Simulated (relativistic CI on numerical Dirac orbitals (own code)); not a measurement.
Slater and spin-orbit integrals, Md LXXVII

Method of calculation: Dirac-Coulomb-Breit CI, separate exchange-only KLI orbitals for each configuration, model QED (radiative potential, 1s self-energy scaled to tabulated hydrogen-like ionisation energies), unscaled Slater integrals (own radial code, finite nucleus).

Slater integrals F^k, G^k are unscaled and averaged over j, outside the closed core [Ne]; ζ comes from projecting the Hamiltonian with its Breit term on Σ l·s of the shell.

- 3s2.3p6.3d7: F^2(3d,3d) = 872100, F^4(3d,3d) = 563040, ζ(3d) = 972500 cm⁻¹; <r>(3d) = 0.1169, <r^2>(3d) = 0.01584 (bohr units).
- 3s2.3p5.3d8: ζ(3p) = 8.3702e+06, F^2(3d,3d) = 871400, F^4(3d,3d) = 562560, F^2(3p,3d) = 762670, G^1(3p,3d) = 815480, G^3(3p,3d) = 541090, ζ(3d) = 967750 cm⁻¹; <r>(3p) = 0.1273, <r^2>(3p) = 0.01897, <r>(3d) = 0.117, <r^2>(3d) = 0.01586 (bohr units).
- 3s2.3p4.3d9: F^2(3p,3p) = 747910, ζ(3p) = 8.3698e+06, F^2(3p,3d) = 762350, G^1(3p,3d) = 815540, G^3(3p,3d) = 541010, ζ(3d) = 963010 cm⁻¹; <r>(3p) = 0.1274, <r^2>(3p) = 0.01899, <r>(3d) = 0.117, <r^2>(3d) = 0.01589 (bohr units).

Problem. Give the Racah parameters of the d shell in 3s2.3p6.3d7.

Solution. B = F²/49 − 5F⁴/441 = 11414 cm⁻¹ and C = 35F⁴/441 = 44686 cm⁻¹.

Averages of the first 10 configurations, taken without configuration mixing, which lowers the lowest level and can move excited configurations by several eV; other configurations of the list can lie among them:

```json
{"Configuration": "3s2.3p6.3d7", "Parity": "even", "States": "120", "Average energy above the lowest level (eV)": "380.1"}
{"Configuration": "3s2.3p5.3d8", "Parity": "odd", "States": "270", "Average energy above the lowest level (eV)": "1625.2"}
{"Configuration": "3s2.3p4.3d9", "Parity": "even", "States": "150", "Average energy above the lowest level (eV)": "2882.7"}
{"Configuration": "3s.3p6.3d8", "Parity": "even", "States": "90", "Average energy above the lowest level (eV)": "3060.0"}
{"Configuration": "3p6.3d9", "Parity": "even", "States": "10", "Average energy above the lowest level (eV)": "5756.5"}
{"Configuration": "3s.3p5.3d9", "Parity": "odd", "States": "120", "Average energy above the lowest level (eV)": "4302.4"}
{"Configuration": "3s2.3p6.3d6.4s", "Parity": "even", "States": "420", "Average energy above the lowest level (eV)": "4005.3"}
{"Configuration": "3s2.3p6.3d6.4p", "Parity": "odd", "States": "1260", "Average energy above the lowest level (eV)": "4553.4"}
{"Configuration": "3s2.3p4.3d8.4s", "Parity": "even", "States": "1350", "Average energy above the lowest level (eV)": "6481.8"}
{"Configuration": "3s2.3p6.3d6.4d", "Parity": "even", "States": "2100", "Average energy above the lowest level (eV)": "5035.2"}
```

Run time: the calculation behind this took 1 s (wall time) on one thread (processor not recorded).
